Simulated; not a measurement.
`CN[SiH](Cl)Cl` + H₂ → `Cl[SiH2]Cl` + CH₃NH₂  (hydrogenolysis of the Si–N bond)

Computed with an electronic-structure code on PBE0-D4/def2-TZVP structures; ΔE is electronic, products minus reactants. CBS: MP2 limit from def2 TZ/QZ plus the TZ coupled-cluster correction, frozen cores. This one scheme is used for every species. Functionals use def2-TZVPP. B3LYP here is the variant with VWN-RPA as its local correlation; programs differ in this. HSE06 is defined as in plane-wave codes. Each species was taken in one conformer, which may not be the lowest.

Question: Is it downhill or uphill in electronic energy at CCSD(T)/CBS, and by how much? (Estimate.)

Answer: Computed: Uphill: ΔE = +54.5 kJ/mol.

Question: What do these levels give: B97M-V, B3LYP-D4, HSE06-D4, PBE-QIDH, r2SCANh, MP2/def2-TZVPP? (Best estimate.)

Answer: the program gave: B97M-V 51.6, B3LYP-D4 55.3, HSE06-D4 51.0, PBE-QIDH 51.4, r2SCANh 53.8, MP2/def2-TZVPP 60.8 kJ/mol.

Question: What do rigid-rotor, harmonic-oscillator terms from PBE0-D4/def2-TZVP frequencies (298.15 K, 1 bar) make of the CCSD(T)/CBS value? (Estimate.)

Answer: Computed: ΔZPE = +19.2 kJ/mol, ΔH = +68.1 kJ/mol, ΔS = 33 J/(mol·K), ΔG = +58.3 kJ/mol.

Largest T1 diagnostic among the species: 0.009.

The D4 term adds +14.7 kJ/mol with B3LYP and +8.2 kJ/mol with PBE0; it sums over pairs of atoms, weighted by their polarisabilities, and B3LYP, whose exchange is more repulsive, gets the larger term. In def2-TZVPP, CCSD(T) changes the Hartree–Fock value by +19.4 kJ/mol (the triples alone add +4.5 kJ/mol) and MP2 changes it by +28.1 kJ/mol.

Wall times of runs on species here (2 to 10 atoms): PBE0-D4/def2-TZVPP single point (4 runs), 0.05 to 2.9 s each on 2 to 4 threads; HSE06-D4/def2-TZVPP single point, 2.8 s on 2 threads; PBE0-D4/def2-TZVP relaxation (4 runs), 0.15 to 29 s each on 2 to 4 threads; PBE0-D4/def2-TZVP vibrational analysis (4 runs), 0.15 s to 2.3 min each on 2 to 4 threads. The processor was Intel Xeon Platinum 8488C (where recorded). Some hosts were shared, so the times are rough. The program was a development build.
